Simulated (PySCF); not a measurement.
# Structure from NMR data

Molecular formula: C6H12O2Si. Simulated spectra:

¹H NMR (400 MHz, computed): δ 7.37 (m, 1H), 6.70 (d, 1H), 5.02 (m, 1H), 3.99 (s, 3H), 0.15 (d, 6H).

¹³C{¹H} NMR (computed): δ 176.7 (C), 169.2 (CH), 140.4 (CH), 54.1 (CH3), -1.5 (CH3, 2C).

Non-relativistic Hamiltonian, averaged over atoms made equivalent by symmetry, fast rotation or ring inversion, one conformer, no solvent. GIAO PBE0/pcSseg-1 shieldings; coordinates at the GFN2-xTB level; PySCF 2.14.

Referencing at the same level of theory: ¹H (σ = 31.72 ppm), ¹³C (σ = 186.93 ppm) vs TMS.

Task: Propose a structure and justify it.

Result: 
- Rings plus π bonds: 2 (no ring in the answer).
- 5 carbon signals for 6 carbons: some carbons are equivalent by symmetry or fast rotation.
- Carbon types of the structure: 1 × C, 2 × CH, 3 × CH3, leaving 1 H on heteroatoms.
- δC 176.7: ester carbonyl carbon; it is a carbonyl in resonance with an O or N lone pair, the region of acids, esters and amides.
- δC 169.2: β carbon of a C=C–C=O unit; conjugation with the carbonyl draws π density from the β position.
- δC 140.4: α carbon of a C=C–C=O unit; an sp2 carbon of a C=C bond.
- δC 54.1: methyl carbon bonded to O; the inductive effect lowers its shielding.
- δH 6.70: hydrogen on an α carbon of a C=C–C=O unit; olefinic region.
- δH 3.99: hydrogen on a methyl carbon bonded to O; its carbon carries O, which withdraws density.
- δH 0.15: hydrogen on a methyl carbon bonded to Si; an electropositive neighbour shields it, as in TMS itself.

These data were computed for `C(/C(OC)=O)=C/[SiH](C)C`.

This is the structure that produced the data.

Shifts are as computed. Against solution values, carbons near 30 ppm lie about +3 ppm off and those near 130 ppm about +5 ppm. Of 1211 compounds with measured shifts, 218 miss one by over three times the rms of a fit or turn the order of signals round; such compounds aren't used in these exercises. No couplings were computed; multiplicities are counted from neighbouring protons, with m where these are inequivalent, close in shift, in a saturated or five-membered ring or joined by F or P, and br s for small geminal =CH2 splittings.

The PBE0/pcSseg-1 NMR shielding run behind this (21 atoms in its input) needed 2.4 min on one thread of Intel Xeon at 2.5 GHz, with a peak memory of 0.98 GiB. The host was shared with other jobs.
